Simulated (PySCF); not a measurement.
Substituent effects on chemical shifts

Parent skeleton `[CH3:1][CH:2]([SiH3:3])[C:4]#[N:5]`; one hydrogen on atom 1 is replaced by X. Hydrogens on one atom are averaged.

PySCF 2.14 calculation with GFN2-xTB structure and NMR shieldings at PBE0/pcSseg-1/GIAO; non-relativistic Hamiltonian, gas phase, averaged over atoms made equivalent by symmetry, fast rotation or ring inversion, one computed conformer.

References, each an isolated molecule treated in the same way: TMS for ¹³C and ²⁹Si and ¹H; ¹⁵N against NH3.

Known members:
```json
{"X": "2-furyl", "C1": "34.0", "C2": "10.1", "Si3": "-61.9", "C4": "125.6", "N5": "297.5", "H(C1)": "3.24", "H(C2)": "2.47", "H(Si3)": "3.62"}
{"X": "CHO", "C1": "49.5", "C2": "3.9", "Si3": "-60.5", "C4": "125.7", "N5": "299.6", "H(C1)": "2.97", "H(C2)": "2.24", "H(Si3)": "4.05"}
```

Four more derivatives gave (δ, ppm):
```
compound    C1    C2    Si3     C4     N5  H(C1)  H(C2)  H(Si3)
       1  66.6  10.5  -63.7  123.0  302.6   4.40   2.44    4.07
       2  42.2   8.3  -59.6  125.7  297.4   1.50   1.69    4.02
       3  31.5   9.8  -59.3  124.9  301.1   1.77   2.37    4.10
       4  67.4  15.3  -68.2  123.7  301.4   4.05   2.55    4.06
```

Problem. Their substituents are CH2CN, OCOCH3, OSiH3, cBu. Which is which?

Solution. 1: X = OCOCH3 (CC(=O)OC[C@H]([SiH3])C#N); 2: X = cBu (N#C[C@@H]([SiH3])CC1CCC1); 3: X = CH2CN (N#CCC[C@H]([SiH3])C#N); 4: X = OSiH3 (N#C[C@H]([SiH3])CO[SiH3]).

Experimental scales use liquid or dissolved standards, which lie at an offset from isolated NH3 (liquid NH3: subtract about 20 ppm). Unscaled 15N shifts of sp2 nitrogen come out 20 to 40 ppm too high even then.

Cost: 6 timed runs behind this (PBE0/pcSseg-1 NMR shielding; inputs of 14 to 22 atoms) took 64 s to 2.6 min of wall time each (median 89 s), on one thread of Intel Xeon at 2.5 GHz. The hosts were shared with other jobs.
